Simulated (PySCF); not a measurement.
The aim was a calculation of H6NSi2, doublet, geometry from GFN2-xTB with HF/def2-SVP (PySCF).

Here is a job for PySCF.
```python
from pyscf import gto, scf

mol = gto.M(
    atom='''
Si    1.66704058   -0.21564473    0.06340929
Nn     0.00000000    0.00000000    0.00000000
Si   -1.66704058    0.21564473   -0.06340929
H     2.07133989   -1.10699091   -1.03241083
H     2.31973004    1.09264605   -0.08201896
H     2.01821156   -0.81474582    1.35821990
H    -2.29077909   -0.60334976    0.98491125
H    -2.14890177   -0.20387251   -1.38650896
H    -1.96960063    1.63631295    0.15780760
''',
    basis='def2-svp',
    charge=0,
    spin=1,
    verbose=4,
)

mf = scf.UHF(mol)
mf.kernel()
```

What the program printed (banner, timings and long lists left out):

```
Traceback (most recent call last):
  File "input.py", line 3, in <module>
  File "site-packages/pyscf/gto/mole.py", line 119, in M
  File "site-packages/pyscf/gto/mole.py", line 2558, in build
  File "site-packages/pyscf/gto/mole.py", line 394, in format_atom
  File "site-packages/pyscf/gto/mole.py", line 394, in <listcomp>
  File "site-packages/pyscf/gto/mole.py", line 373, in str2atm
  File "site-packages/pyscf/data/elements.py", line 1218, in _atom_symbol
RuntimeError: Unsupported atom symbol NN
```

Task: What went wrong, and how is it mended?

Result: The element symbol of atom 2 was typed as Nn. The program stops before any SCF cycle: `RuntimeError: Unsupported atom symbol NN`. Mend: type N.
```diff
     atom='''
-Si    1.66704058   -0.21564473    0.06340929
-Nn     0.00000000    0.00000000    0.00000000
-Si   -1.66704058    0.21564473   -0.06340929
-H     2.07133989   -1.10699091   -1.03241083
-H     2.31973004    1.09264605   -0.08201896
-H     2.01821156   -0.81474582    1.35821990
-H    -2.29077909   -0.60334976    0.98491125
-H    -2.14890177   -0.20387251   -1.38650896
-H    -1.96960063    1.63631295    0.15780760
+Si    1.667041   -0.215645    0.063409
+N     0.000000    0.000000    0.000000
+Si   -1.667041    0.215645   -0.063409
+H     2.071340   -1.106991   -1.032411
+H     2.319730    1.092646   -0.082019
+H     2.018212   -0.814746    1.358220
+H    -2.290779   -0.603350    0.984911
+H    -2.148902   -0.203873   -1.386509
+H    -1.969601    1.636313    0.157808
 ''',
```
The mended run converges to -635.55833 Eh.
